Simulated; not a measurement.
The numbers below are computed, except where a source is named.
These are the eigenvalues of the occupied orbitals of an atom or ion with whole-number occupations (eV). Code: a radial shooting solver on a logarithmic mesh with Libxc functionals. Model: non-relativistic Kohn-Sham, LDA (Slater exchange, Perdew-Wang correlation), spin-polarised, spherical densities, point nucleus.

orbital  eigenvalue
1s down   -112115.2
1s up     -112115.2
2s up     -19695.08
2s down   -19694.93
2p up     -19095.74
2p down   -19095.65
3s up     -5083.296
3s down   -5082.026
3p up     -4785.664
3p down   -4784.479
3d up     -4227.702
3d down   -4226.786
4s up     -1349.227
4s down   -1348.511
4p up     -1209.198
4p down   -1208.456
4d up     -946.8871
4d down   -946.0678
4f up     -581.1532
4f down   -580.0398
5s up     -330.8381
5s down   -326.5941
5p up     -274.5894
5p down   -270.2173
5d up     -174.9775
5d down   -170.3967
6s up      -79.2173
6s down    -76.4937
6p up      -62.3094
6p down    -60.0941
5f up      -58.0435

Which element is it, and in what charge state? The configuration may be excited. Open shells, if any, are filled with parallel spins first.

Answer. Z = 97, berkelium, charge +4: Bk4+ in [Rn] 5f7. The list shows which subshells hold electrons but not how many an open one holds; the 1s level, -4120.2 hartree, gives Z - s = 90.8 by -(Z - s)^2/2, which with screening narrows Z to a few neighbours, and the depths of the outer levels then fix element, charge and occupations together.

Cost: the run behind this took 0.45 s of wall time on one thread (processor not recorded).
